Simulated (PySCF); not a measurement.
Members of one series of related molecules.

All values: PBE0/pcSseg-1 (PySCF) at GFN2-xTB geometries, gas phase, one conformer each.

Question: Rank by HOMO energy, highest first.
A. `CC[Si@@H]1C[SiH2][Si@@H]1C#N`
B. `C(C)[Si@H]1[C@H]([SiH2]C#N)[SiH2]C1`
C. `CC[Si@@H]1NC[SiH2][C@@H]1C#N`

Answer: C (-7.01 eV), A (-7.82 eV), B (-7.99 eV).

Question: Rank by the lowest IAO charge on any atom, highest value first.
A. `N#C[C@@H]1[Si@@H](NC[SiH2]1)CC`
B. `CC[Si@@H]1C[SiH2][C@H]1[SiH2]C#N`
C. `CC[Si@@]1(F)C[SiH2][C@H]1C#N`
D. `CC[Si@@H]1C[SiH2][Si@@H]1C#N`
E. `CC[Si@@H]1CC[C@H]1C#N`
F. `CC[Si@@H]1C[SiH2][C@H]1CC#N`

Answer: E (-0.549 e), A (-0.704 e), D (-0.814 e), F (-0.833 e), C (-0.863 e), B (-0.943 e).

Question: Rank by LUMO energy, lowest first.
A. `CC[Si@@H]1C[SiH2][C@@H]1C#N`
B. `CC[Si@@H]1C[SiH2][Si@@H]1C#N`
C. `C[SiH2][Si@H]1[C@@H](C#N)[SiH2]C1`
D. `CC[Si@@H]1C[SiH2][C@H](C#N)[SiH2]1`
E. `C1C[C@@H](C#N)[Si@@H]1CC`
F. `CC[Si@@H]1C[SiH2][C@H]1CC#N`

Answer: B (-1.40 eV), C (-0.93 eV), D (-0.59 eV), A (-0.41 eV), F (-0.27 eV), E (0.13 eV).

All values together:

| SMILES | change | formula | μ (D) | HOMO (eV) | LUMO (eV) | lowest IAO charge (e) | highest IAO charge (e) | lowest Hirshfeld charge (e) | highest Hirshfeld charge (e) |
| --- | --- | --- | --- | --- | --- | --- | --- | --- | --- |
| CC[Si@@H]1C[SiH2][C@@H]1C#N | parent | C5H11NSi2 | 4.53 | -7.91 | -0.41 | -0.836 (C) | +0.928 (Si) | -0.258 (N) | +0.393 (Si) |
| CC[Si@@]1(F)C[SiH2][C@H]1C#N | H on Si replaced by F | C5H10FNSi2 | 3.74 | -8.05 | -0.30 | -0.863 (C) | +1.354 (Si) | -0.259 (C) | +0.485 (Si) |
| CC[Si@@H]1NC[SiH2][C@@H]1C#N | NH inserted into a Si-C bond | C5H12N2Si2 | 4.92 | -7.01 | 0.25 | -0.704 (C) | +1.052 (Si) | -0.255 (N) | +0.404 (Si) |
| CC[Si@@H]1C[SiH2][Si@@H]1C#N | C replaced by Si | C4H11NSi3 | 4.08 | -7.82 | -1.40 | -0.814 (C) | +0.641 (Si) | -0.252 (C) | +0.294 (Si) |
| CC[Si@@H]1C[SiH2][C@H]1[SiH2]C#N | SiH2 inserted into a C-C bond | C5H13NSi3 | 4.42 | -7.99 | -0.48 | -0.943 (C) | +0.912 (Si) | -0.288 (C) | +0.374 (Si) |
| CC[Si@@H]1C[SiH2][C@H](C#N)[SiH2]1 | SiH2 inserted into a C-Si bond | C5H13NSi3 | 5.35 | -8.04 | -0.59 | -0.820 (C) | +0.784 (Si) | -0.254 (N) | +0.354 (Si) |
| N#C[C@@H]1[SiH2]C[Si@@H]1C[SiH3] | C replaced by Si | C4H11NSi3 | 4.49 | -7.95 | -0.45 | -0.839 (C) | +0.935 (Si) | -0.257 (N/C) | +0.390 (Si) |
| CC[Si@@H]1CC[C@H]1C#N | Si replaced by C | C6H11NSi | 5.11 | -7.95 | 0.13 | -0.549 (C) | +0.918 (Si) | -0.257 (N) | +0.401 (Si) |
| CC[Si@@H]1C[SiH2][C@H]1CC#N | CH2 inserted into a C-C bond | C6H13NSi2 | 3.71 | -7.83 | -0.27 | -0.833 (C) | +0.897 (Si) | -0.258 (C) | +0.371 (Si) |
| C[SiH2][Si@@H]1C[SiH2][C@@H]1C#N | C replaced by Si | C4H11NSi3 | 4.16 | -7.88 | -0.93 | -0.819 (C) | +0.794 (Si) | -0.253 (C/N) | +0.371 (Si) |

Conformers: `[CH3:1][CH2:2][Si@@H:3]1[CH2:4][SiH2:5][C@@H:6]1[C:7]#[N:8]` with C1–C2–Si3–C4 46°, C2–Si3–C4–Si5 -106°, Si3–C4–Si5–C6 -9°, C4–Si5–C6–C7 131°, C2–Si3–C6–Si5 106°; `[CH3:1][CH2:2][Si@@:3]1([F:4])[CH2:5][SiH2:6][C@H:7]1[C:8]#[N:9]` with C1–C2–Si3–F4 179°; `[CH3:1][CH2:2][Si@@H:3]1[NH:4][CH2:5][SiH2:6][C@@H:7]1[C:8]#[N:9]` with C1–C2–Si3–N4 -64°, C2–Si3–N4–C5 -145°, Si3–N4–C5–Si6 32°, N4–C5–Si6–C7 -23°, C5–Si6–C7–C8 131°; `[CH3:1][CH2:2][Si@@H:3]1[CH2:4][SiH2:5][Si@@H:6]1[C:7]#[N:8]` with C1–C2–Si3–C4 167°; `[CH3:1][CH2:2][Si@@H:3]1[CH2:4][SiH2:5][C@H:6]1[SiH2:7][C:8]#[N:9]` with C1–C2–Si3–C4 169°, Si5–C6–Si7–C8 57°; `[CH3:1][CH2:2][Si@@H:3]1[CH2:4][SiH2:5][C@H:6]([C:7]#[N:8])[SiH2:9]1` with C1–C2–Si3–C4 176°, C2–Si3–C4–Si5 -99°, Si3–C4–Si5–C6 -37°, C4–Si5–C6–C7 165°, Si5–C6–Si9–Si3 -27°; `[N:1]#[C:2][C@@H:3]1[SiH2:4][CH2:5][Si@@H:6]1[CH2:7][SiH3:8]` with C5–Si6–C7–Si8 -35°, C2–C3–Si4–C5 -129°, C3–Si4–C5–Si6 9°, Si4–C5–Si6–C7 106°, C2–C3–Si6–C5 129°; `[CH3:1][CH2:2][Si@@H:3]1[CH2:4][CH2:5][C@H:6]1[C:7]#[N:8]` with C1–C2–Si3–C4 164°, C2–Si3–C4–C5 -123°, Si3–C4–C5–C6 14°, C4–C5–C6–C7 -134°, C2–Si3–C6–C5 127°; `[CH3:1][CH2:2][Si@@H:3]1[CH2:4][SiH2:5][C@H:6]1[CH2:7][C:8]#[N:9]` with C1–C2–Si3–C4 -73°, Si5–C6–C7–C8 173°; `[CH3:1][SiH2:2][Si@@H:3]1[CH2:4][SiH2:5][C@@H:6]1[C:7]#[N:8]` with C1–Si2–Si3–C4 57°, Si2–Si3–C4–Si5 -110°, Si3–C4–Si5–C6 -7°, C4–Si5–C6–C7 126°, Si2–Si3–C6–Si5 110°.

Give the shifts from the parent, `CC[Si@@H]1C[SiH2][C@@H]1C#N`.

```tsv
SMILES	change in μ (D)	change in HOMO (eV)	change in LUMO (eV)
CC[Si@@]1(F)C[SiH2][C@H]1C#N	-0.79	-0.14	+0.11
CC[Si@@H]1NC[SiH2][C@@H]1C#N	+0.39	+0.90	+0.66
CC[Si@@H]1C[SiH2][Si@@H]1C#N	-0.45	+0.09	-0.99
CC[Si@@H]1C[SiH2][C@H]1[SiH2]C#N	-0.11	-0.08	-0.07
CC[Si@@H]1C[SiH2][C@H](C#N)[SiH2]1	+0.82	-0.13	-0.18
N#C[C@@H]1[SiH2]C[Si@@H]1C[SiH3]	-0.04	-0.04	-0.04
CC[Si@@H]1CC[C@H]1C#N	+0.58	-0.04	+0.54
CC[Si@@H]1C[SiH2][C@H]1CC#N	-0.82	+0.08	+0.14
C[SiH2][Si@@H]1C[SiH2][C@@H]1C#N	-0.37	+0.03	-0.52
```

Timing: 10 timed runs behind this (PBE0/pcSseg-1 NMR shielding; inputs of 19 to 22 atoms) took 67 s to 2.9 min of wall time each (median 1.7 min), on one thread of various Arm Neoverse and Intel Xeon processors. The hosts were shared with other jobs.
